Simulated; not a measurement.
`C[O][GeH]([CH3])[SiH3]` + `[OH][Al]([Cl])[Br]` → `[SiH3][O][Al]([Cl])[Br]` + `C[O][GeH2][CH3]`  (cleavage of the Si–Ge bond)

Isolated molecules relaxed with PBE0-D4/def2-TZVP; ΔE leaves out vibrations. CCSD(T)/CBS is the MP2 limit (def2-TZVPP, def2-QZVPP) plus CCSD(T) − MP2 in def2-TZVPP, frozen cores. DFT in def2-TZVPP. B3LYP here is the variant with VWN-RPA as its local correlation; programs differ in this. For Br, Ge outer-core shells are correlated without core-valence functions, which leaves a few kJ/mol of doubt a bond. Scalar relativity is left out up to krypton. Each species was taken in one conformer, which may not be the lowest.

`C[O][GeH]([CH3])[SiH3]`:

```xyz
15

C     0.151    1.919    1.388
O    -0.652    1.259    0.445
Ge    0.111    0.050   -0.635
C    -1.292   -0.403   -1.900
Si    0.872   -1.810    0.667
H     0.985    2.460    0.918
H    -0.470    2.648    1.915
H     0.572    1.232    2.135
H     1.306    0.751   -1.331
H    -0.926   -1.116   -2.640
H    -2.139   -0.842   -1.373
H    -1.624    0.501   -2.412
H     1.840   -1.376    1.710
H     1.547   -2.798   -0.218
H    -0.280   -2.476    1.332
```

`[OH][Al]([Cl])[Br]`:

```xyz
5

O    -0.990   -0.794   -0.446
Al    0.382    0.031    0.056
Cl    2.219   -0.907   -0.135
Br    0.258    2.094    0.913
H    -1.870   -0.423   -0.388
```

`[SiH3][O][Al]([Cl])[Br]`:

Cartesian coordinates in Å:
```
Si -0.869 1.222 0.238
O 0.121 -0.030 -0.093
Al 1.045 -1.390 -0.317
Cl 2.651 -1.350 -1.627
Br 0.568 -3.269 0.786
H -0.090 2.486 0.234
H -1.492 1.036 1.574
H -1.934 1.295 -0.795
```

`C[O][GeH2][CH3]`:

```xyz
12

C    -1.664    1.036    0.907
O    -0.857    0.576   -0.145
Ge    0.584   -0.396    0.257
C     1.390   -0.826   -1.450
H    -2.493    1.607    0.480
H    -1.117    1.697    1.594
H    -2.089    0.212    1.496
H     1.501    0.457    1.164
H     0.118   -1.644    1.040
H     1.657    0.093   -1.973
H     2.289   -1.427   -1.309
H     0.682   -1.386   -2.061
```

**Question.** Is it downhill or uphill in electronic energy at CCSD(T)/CBS, and by how much? (Best estimate.)

**Answer.** The calculation gave: Downhill: ΔE = -22.5 kcal/mol.

**Question.** What do these levels give: LDA (SPW92), PBE-D4, ωB97M-V, B2PLYP, BLYP, r2SCAN, B3LYP, MP2/def2-SVP, CCSD/def2-SVP, CCSD(T)/def2-SVP, SCS-MP2/def2-TZVPP, HF/def2-QZVPP? (Estimate.)

**Answer.** Computed: LDA (SPW92) -17.0, PBE-D4 -16.2, ωB97M-V -22.6, B2PLYP -23.8, BLYP -21.4, r2SCAN -21.1, B3LYP -23.2, MP2/def2-SVP -24.0, CCSD/def2-SVP -23.8, CCSD(T)/def2-SVP -23.0, SCS-MP2/def2-TZVPP -25.3, HF/def2-QZVPP -31.6 kcal/mol.

Largest T1 diagnostic among the species: 0.012.

In def2-TZVPP, CCSD(T) changes the Hartree–Fock value by +8.2 kcal/mol (the triples alone add +1.2 kcal/mol) and MP2 changes it by +7.1 kcal/mol. From r2SCAN to r2SCAN0 (25 % exact exchange), in def2-TZVPP and without D4, ΔE moves by −1.2 kcal/mol.

Wall times of runs on species here (5 to 15 atoms): PBE-D4/def2-TZVPP single point (4 runs), 1 to 8 s each on 2 to 4 threads; CCSD(T)/def2-SVP single point (4 runs), 2.2 to 6 s each on 2 to 4 threads, plus one NVIDIA H100 GPU for one of the runs; B97M-V/def2-TZVPP single point (4 runs), 2.9 to 29 s each on 2 to 4 threads; wB97M-V/def2-TZVPP single point (4 runs), 4.4 to 39 s each on 2 to 4 threads; PBE0-D4/def2-TZVP relaxation (4 runs), 12 to 52 s each on 2 to 4 threads, plus one NVIDIA H100 GPU for one of the runs; PBE0-D4/def2-TZVP vibrational analysis (4 runs), 59 s to 4.6 min each on 2 to 4 threads, plus one NVIDIA H100 GPU for one of the runs. They ran on AMD EPYC 9R45 or Intel Xeon 6975P-C (where recorded). Some hosts and some GPUs were shared, so the times are rough. The program was a development build.
